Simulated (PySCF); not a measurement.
# Radial density of Po²⁺ (polonium, charge +2)

r2SCAN0, [Xe] 4f14 5d10 6s2 6p2, high-spin 3P determinant. All numbers are calculated (PySCF 2.14, the spin-free X2C one-electron Hamiltonian (Gaussian nucleus), in ANO-RCC-VTZP).

| r (bohr) | 4πr²ρ (e/bohr) | 4πr²(ρα − ρβ) |
| --- | --- | --- |
| 0.0187 | 103.6 | 0.0162 |
| 0.0315 | 131.1 | 0.0266 |
| 0.0529 | 157.7 | 0.0040 |
| 0.0890 | 125.3 | 0.0083 |
| 0.150 | 145.7 | 0.0289 |
| 0.252 | 86.76 | 0.0430 |
| 0.424 | 85.41 | 0.0014 |
| 0.713 | 30.16 | 0.2192 |
| 1.20 | 15.44 | -0.0077 |
| 2.02 | 3.751 | 1.0785 |
| 3.39 | 0.5761 | 0.4177 |
| 5.70 | 0.009844 | 0.0098 |
| 9.59 | 0.0003592 | 0.0004 |

Densities and radii are taken from the X2C orbitals without a picture-change correction, which distorts them close to the nucleus.

Spin-orbit coupling is strong in this species (close to jj coupling), so the high-spin LS determinant is a model state, not a physical level.

Question: Where is the radial spin density 4πr²(ρα − ρβ) most negative, and why is it negative at all?

Answer: Around r = 1.20 bohr, down to -0.0077 e/bohr: exchange with the open shell polarises the paired shells in an unrestricted calculation.
